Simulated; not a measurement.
Values are calculated unless marked as measured or tabulated.
Species: Lu62+. Configuration: [He] 2s2 2p5. Code: a radial shooting solver on a logarithmic mesh with Libxc functionals. Model: Dirac Kohn-Sham, Wu-Cohen GGA, spin-unpolarised, spherical densities, finite nucleus; open shells are shared between the two j in proportion to 2j + 1; Fermi nuclear charge, rms radius 5.37 fm.

Radial electron density D(r) = 4 pi r^2 rho(r):

r (bohr)  D(r) (e/bohr)
0.002309          22.02
0.002842          29.13
0.003528          38.23
0.004378          49.02
0.005434          61.06
0.006744          73.40
0.008303          84.12
0.01031           92.10
0.01279           94.97
0.01587           91.82
0.0197            83.93
0.02445           75.35
0.0301            71.61
0.03736           75.91
0.04637           86.09
0.05755           92.85
0.07142           85.93
0.08864           63.50
0.1091            36.24
0.1355            14.36
0.1681            3.710
0.2086           0.5676
0.259           0.04548
0.3214         0.001643

D(r) has 2 maxima, at r = 0.0127, 0.0585 bohr, and minima at 0.0301 bohr, inside which lie 2.19 electrons.

Cost: the run behind this took 0.06 s (wall time) on one thread (processor not recorded).
